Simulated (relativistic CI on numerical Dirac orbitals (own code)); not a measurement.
One change at a time: Md⁴⁹⁺

Base calculation: Dirac-Coulomb-Breit CI, separate exchange-only KLI orbitals for each configuration, QED by a radiative potential, unscaled Slater integrals.

Configuration list (outside the closed core [Ar] 3d10 4p6 4d10): 4s2.4f6, 4s2.4f5.5s, 4s2.4f5.5p, 4s.4f7, 4s2.4f5.6s. Levels of other configurations are missing.

Variants: (1) Breit term removed; (2) configuration mixing switched off. Shifts of the energy above 4s2.4f6 3P_0, in cm⁻¹, for the lowest level and the first level of each name with at least 55 % of one term (blank where a level changes its place among those of its configuration and J or its character, or is not in the variant):

```tsv
Level	Base	Δ(1)	Δ(2)
4s2.4f6 3P_0	0	0	0
4s2.4f6 7F_0	327131	+11810	-49
4s2.4f6 5D_0	497455	+16162	+22
4s2.4f6 3O_11	594636	+37825	-85
```

At this charge energies of transitions that change n are usually good to better than 1 %, and those within a shell (Δn = 0) to a few per cent.

Ionisation energy from the two ground configurations alone: base 2660.4 eV; Breit term removed 2661.85 eV. The NIST ASD value (theoretical) is 2580 eV. The gap of more than 2 % comes from missing correlation, or from a tabulated value that is itself an estimate.

LS names give the leading component of a level, which can be under half, so a name can repeat, a term be missing and a line seem to break the LS rules.

Cost: 3 timed runs behind this took 1.4 to 1.6 s of wall time each, on one thread (processor not recorded).
